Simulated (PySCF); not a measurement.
Species: Cu(SMe2)Cl, C2H6ClCuS (singlet state).
Geometry (PBE0-D3(BJ)/def2-SVP, Å), atoms numbered from 1 in this order:
```xyz
11
C2H6ClCuS angstrom
Cu     0.948   -0.288   -1.924
S      0.845   -0.281    0.269
C     -0.618   -1.277    0.644
C      0.236    1.375    0.668
H     -1.485   -0.942    0.058
H     -0.834   -1.222    1.721
H     -0.374   -2.313    0.376
H     -0.661    1.617    0.082
H      0.023    1.441    1.744
H      1.038    2.080    0.412
Cl     0.980   -0.276   -4.020
```

Method used: PBE0-D3(BJ)/def2-SVP geometry optimisation, gas phase in PySCF 2.14.0.

(1) Which atoms are bound to Cu1, and at what distances?

(2) What is the shape at Cu1?

(3) What are the other bond lengths?

(4) Give some angles away from the centre.

(5) What are the rotational constants (commonest isotopes, rigid rotor)?

Answers

(1) 2 atoms: Cl11 2.096 Å, S2 2.196 Å. The nearest atom not counted as bound is C4, at 3.16 Å (others tie with it).

(2) Linear: angle 178.1°.

(3) S2–C3, S2–C4 1.809 Å; C3–H5 and 5 like bonds 1.098 Å.

(4) Cu1–S2–C3 104.1°, C3–S2–C4 100.7°.

(5) A = 5803, B = 978.6, C = 903.8 MHz: a near-prolate asymmetric top.

Point group: Cs (every atom within 0.08 Å of its image). Charge 0, singlet. PBE0-D3(BJ)/def2-SVP frequencies: not computed here.

On an Arm Neoverse V2 with one thread (shared host), this took 48 s wall and 0.51 GiB of memory at its peak. That covers the optimisation of the geometry.
